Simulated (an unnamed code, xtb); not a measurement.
One start, two levels: C5H11Si (intended: SMILES C=[C][Si](C)(C)C), flat 2D drawing taken as the geometry.

```xyz
17

C      0.4773     1.9019    -2.0208
C      1.1807     0.5769    -1.0772
Si     0.2060    -0.2532     0.1482
C     -0.7688    -1.0833     1.3737
C      1.5810    -1.3040     0.5302
C     -1.1692     0.7977    -0.2338
H      1.0747     2.4108    -2.7720
H     -0.5550     2.2064    -1.8474
H     -1.3662    -1.5919     2.1246
H     -0.0059    -1.7838     1.6974
H     -1.6772    -0.5066     1.2330
H      2.4233    -1.9476     0.7643
H      1.0909    -1.8872     1.3040
H      2.1784    -0.7952    -0.2208
H     -2.0115     1.4414    -0.4679
H     -1.8651     0.3711     0.4834
H     -0.7935     1.4469    -1.0190
```
Charge 0, spin multiplicity 2.

With GFN2-xTB in xtb the first stationary point (minimum) lies 19.68 eV below the start; the intended bonds are there; point group Cs.

Question: What does PBE-D3(BJ)/def2-TZVP, unrestricted (unnamed code) give from the same start?

Answer: A different structure: the first stationary point (not proven a minimum (small imaginary modes left: 11i cm⁻¹)) lies 16.38 eV below the start; it ends as a complex of C4H8Si + CH3 (closest contact C4···H16 2.7 Å); point group C1.
Distances (Å): C1–C2 1.345, C1–H7 1.093, C1–H8 1.094, C2–Si3 1.844, C2–H14 1.096, Si3–C5 1.718, Si3–C6 1.870, C4–H9 1.087, C4–H10 1.087, C4–H11 1.087, C5–H12 1.091, C5–H13 1.090, C6–H15 1.100, C6–H16 1.100 (the first ones only); angles (°): C2–C1–H7 122.2, C2–C1–H8 121.9, H7–C1–H8 115.9, C1–C2–Si3 124.2, C1–C2–H14 118.5, Si3–C2–H14 117.3, C2–Si3–C5 120.6, C2–Si3–C6 115.4, C5–Si3–C6 124.0, H9–C4–H10 120.1, H9–C4–H11 120.0, H10–C4–H11 119.9, Si3–C5–H12 121.6, Si3–C5–H13 123.1 (the first ones only); closest contact between the pieces: C4···H16 2.67. The run left the plane of its flat start without a push: numerical noise or an electronic solution of lower symmetry broke it.
GFN2-xTB: This xTB method has no spin polarisation; the multiplicity only sets the occupations.
PBE-D3(BJ): Another start of this set ends 2.25 eV lower at this level (the intended structure, SMILES C=[C][Si](C)(C)C; Cs).
PBE-D3(BJ): <S²> = 0.75.
PBE-D3(BJ): Which piece holds the spin is not read from the run.
PBE-D3(BJ): Distances between the pieces and their soft modes are only loosely converged. Bonds are judged by distance (1.2 times the sum of covalent radii, 1.32 for bridging hydrogen, 1.5 where pieces are held stiffly; atoms across a flat four-ring of two O, N, S or halogen bridges, and doubly bridged s-block atoms, are not joined).
